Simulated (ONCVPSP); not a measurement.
Logarithmic derivatives: thorium, ONCV

```json
{
  "Element": "Th (Z = 90)",
  "Generator": "ONCVPSP 4.0.1",
  "Type": "optimised norm-conserving Vanderbilt (ONCV)",
  "Functional": "LDA (Perdew-Zunger)",
  "Relativity": "scalar-relativistic",
  "Frozen core": "[Xe] 4f14 5d10",
  "Valence charge": "12",
  "Reference configuration": "6s2 6p6 6d2 7s2",
  "Partial waves": "6s+7s: rc 2.80 bohr, ncon 4, nbas 8, qcut 3.5 1/bohr, 2 projectors; 6p: rc 3.10 bohr, ncon 4, nbas 7, qcut 5.1 1/bohr, 3 projectors, debl 1.3 Ha; 6d: rc 3.75 bohr, ncon 4, nbas 8, qcut 4.7 1/bohr, 2 projectors, debl 3.6 Ha; f scattering state at 0.28 Ha: rc 3.60 bohr, ncon 4, nbas 8, qcut 3.4 1/bohr, 3 projectors, debl 3.8 Ha",
  "Local potential": "polynomial inside 2.65 bohr (lpopt 1, dvloc0 3 Ha)",
  "Core correction": "Teter function, fcfact 5.25, rcfact 1.3"
}
```

In the f channel the program set the typed energies aside and used -0.147, 3.653, 7.453 Ha.

The phase is arctan(r·R′/R) of the radial function R(r), unwrapped; energies in Ha, scanned from -3 to 5 Ha. A pole is an energy at which the radial function vanishes at the test radius. The pseudo phase is shifted by a multiple of π to meet the all-electron one at the reference energy, and phase errors are pseudo minus all-electron; the curves can meet again beyond the range given. Levels narrower than the energy grid can be missing from the lists of poles.

```
channel  radius (bohr)  reference energy (Ha)  poles, all-electron      poles, pseudo  unbroken range about the reference energy with phases within 0.05 rad  phase error 1 Ha above the reference energy (rad)
      s           2.83                  -0.17          -1.63, 1.75  -1.63, 1.77, 4.92                                                              below 2.9                                             +0.003
      p           3.14                  -0.86          -0.76, 1.91        -0.76, 1.91                                                              below 3.6                                             -0.000
      d           3.80                  -0.12     0.08, 1.80, 4.51   0.08, 1.76, 4.45                                                              below 2.8                                             -0.023
      f           3.64                  -0.15    -0.12, 1.25, 3.45        -0.11, 3.44                                                           -0.2 to -0.1                                             +2.341
```

Phases in the f channel:

| E (Ha) | all-electron | pseudo |
| --- | --- | --- |
| -2.98 | 1.447 | 1.452 |
| -2.54 | 1.436 | 1.442 |
| -2.10 | 1.422 | 1.430 |
| -1.66 | 1.402 | 1.415 |
| -1.22 | 1.371 | 1.393 |
| -0.78 | 1.315 | 1.358 |
| -0.34 | 1.135 | 1.256 |
| 0.10 | -2.060 | -1.800 |
| 0.54 | -4.027 | -1.962 |
| 0.98 | -4.606 | -2.368 |
| 1.42 | -4.768 | -3.744 |
| 1.86 | -5.019 | -4.373 |
| 2.30 | -7.342 | -4.548 |
| 2.74 | -7.729 | -4.630 |
| 3.18 | -7.819 | -4.684 |
| 3.62 | -7.875 | -4.734 |
| 4.06 | -7.942 | -4.808 |
| 4.50 | -8.123 | -5.142 |
| 4.94 | -10.417 | -7.575 |

Cost: the ONCVPSP run behind this took 10 s of wall time on one thread (processor not recorded).
